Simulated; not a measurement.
Values are calculated unless marked as measured or tabulated.
All-electron atom: the osmium ion Os4+ in [Xe] 4f14 5d4. Code: a radial shooting solver on a logarithmic mesh with Libxc functionals. Model: Dirac Kohn-Sham, LDA (Slater exchange, Perdew-Wang correlation), spin-unpolarised, spherical densities, finite nucleus; open shells fill j = l - 1/2 first; Fermi nuclear charge, rms radius 5.4126 fm.

Spin-orbit splittings of the eigenvalues, e(l+1/2) - e(l-1/2), with zeta = 2 splitting/(2l+1) and mean radii in bohr:

| shell | occ. | splitting (eV) | zeta (eV) | <r> j=l-1/2 | <r> j=l+1/2 |
|---|---|---|---|---|---|
| 2p | 6 | 1529 | 1020 | 0.06132 | 0.06951 |
| 3p | 6 | 333.5 | 222.3 | 0.1836 | 0.1987 |
| 3d | 10 | 72.30 | 28.92 | 0.1735 | 0.1781 |
| 4p | 6 | 78.58 | 52.38 | 0.4358 | 0.4696 |
| 4d | 10 | 14.56 | 5.824 | 0.4826 | 0.4940 |
| 4f | 14 | 2.816 | 0.8046 | 0.5511 | 0.5591 |
| 5p | 6 | 12.73 | 8.486 | 1.085 | 1.178 |
| 5d | 4 | 1.406 | 0.5624 | 1.520 | 1.559 |

Run time: the calculation behind this took 0.21 s (wall time) on one thread (processor not recorded).
